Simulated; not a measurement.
Consider the ligand exchange at the Si–N bond: `N[Si@H](O)N[Si@@H](N)F` + `C=N` → `C=N[SiH](N)O` + `N[SiH](N)F`.

Isolated molecules relaxed with PBE0-D4/def2-TZVP; ΔE leaves out vibrations. CCSD(T)/CBS adds triple-zeta CCSD(T) − MP2 to the extrapolated MP2 energy (def2 sets, frozen cores). This one scheme is used for every species. Functionals use def2-TZVPP. B3LYP here is the variant with VWN-RPA as its local correlation; programs differ in this. Each species was taken in one conformer, which may not be the lowest.

| level | ΔE (kJ/mol) | difference from CCSD(T)/CBS |
| --- | --- | --- |
| PBE-D4 | 36.1 | 1.6 |
| r2SCAN-D4 | 33.9 | -0.6 |
| B3LYP-D4 | 34.1 | -0.4 |
| ωB97X-V | 33.0 | -1.5 |
| B2PLYP | 29.4 | -5.1 |
| PBE | 30.7 | -3.8 |
| r2SCAN | 32.1 | -2.4 |
| PBE0 | 30.5 | -4.0 |
| B3LYP | 25.6 | -8.9 |
| HF/def2-TZVPP | 18.9 | -15.6 |
| SCS-MP2/def2-TZVPP | 32.9 | -1.6 |
| CCSD/def2-TZVPP | 34.9 | 0.4 |
| CCSD(T)/def2-TZVPP | 37.6 | 3.1 |
| HF/def2-QZVPP | 18.2 | -16.3 |
| SCS-MP2/def2-QZVPP | 30.9 | -3.6 |
| MP2/CBS(def2) | 31.9 | -2.6 |
| CCSD(T)/CBS | 34.5 | 0 |

Largest T1 diagnostic among the species: 0.012.

In def2-TZVPP, CCSD(T) changes the Hartree–Fock value by +18.7 kJ/mol (the triples alone add +2.7 kJ/mol) and MP2 changes it by +16.0 kJ/mol. The D4 term adds +8.5 kJ/mol with B3LYP and +5.0 kJ/mol with PBE0; it sums over pairs of atoms, weighted by their polarisabilities, and B3LYP, whose exchange is more repulsive, gets the larger term.

CCSD(T)/CBS has its own doubt, a few kJ/mol and more with outer-core shells, so smaller differences from it don't rank the levels.

Wall times of runs on species here (5 to 15 atoms): PBE-D4/def2-TZVPP single point (4 runs), 1.2 to 3.5 s each on 2 to 4 threads, plus one NVIDIA H100 GPU for one of the runs; PBE0-D4/def2-TZVP vibrational analysis (2 runs), 11 s to 1.8 min each on 2 threads. They ran on AMD EPYC 7R13 or Intel Xeon Platinum 8259CL (where recorded). Some hosts and some GPUs were shared, and the program was a development build.
